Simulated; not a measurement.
Consider the cleavage of the Ge–B bond: `[SiH3][GeH2][B](Cl)Cl` + `C#CO` → `C#C[O][GeH2][SiH3]` + `ClBCl`.

Isolated molecules relaxed with PBE0-D4/def2-TZVP; ΔE leaves out vibrations. CCSD(T)/CBS is the MP2 limit (def2-TZVPP, def2-QZVPP) plus CCSD(T) − MP2 in def2-TZVPP, frozen cores. This one scheme is used for every species. DFT in def2-TZVPP. B3LYP here is the variant with VWN-RPA as its local correlation; programs differ in this. For Ge outer-core shells are correlated without core-valence functions, which leaves a few kJ/mol of doubt a bond. Scalar relativity is left out up to krypton. Each species was taken in one conformer, which may not be the lowest.

```
             level  ΔE (kJ/mol)
              PBE0        -32.4
             B3LYP        -46.1
     HF/def2-TZVPP        -62.8
    MP2/def2-TZVPP        -43.5
SCS-MP2/def2-TZVPP        -49.7
   CCSD/def2-TZVPP        -42.5
SCS-MP2/def2-QZVPP        -48.1
     MP2/CBS(def2)        -38.8
```

**Question.** What does CCSD(T)/CBS give? (An estimate is asked.)

**Answer.** Computed: -36.3 kJ/mol. The listed levels differ from it by 3.9, -9.8, -26.5, -7.2, -13.4, -6.2, -11.8, -2.5 kJ/mol.

Largest T1 diagnostic among the species: 0.013.

In def2-TZVPP, CCSD(T) changes the Hartree–Fock value by +21.7 kJ/mol (the triples alone add +1.4 kJ/mol) and MP2 changes it by +19.3 kJ/mol.

CCSD(T)/CBS has its own doubt, a few kJ/mol and more with outer-core shells, so smaller differences from it don't rank the levels.

Wall times of runs on species here (4 to 11 atoms): PBE0-D4/def2-TZVPP single point (4 runs), 0.45 to 4.6 s each on 2 to 4 threads, plus one NVIDIA H100 GPU for one of the runs; CCSD(T)/def2-QZVPP single point (2 runs), 5 to 33 s each on 2 to 4 threads, plus one NVIDIA H100 GPU for one of the runs. They ran on various AMD EPYC and Arm Neoverse processors. The hosts and some GPUs were shared, and the program was a development build.
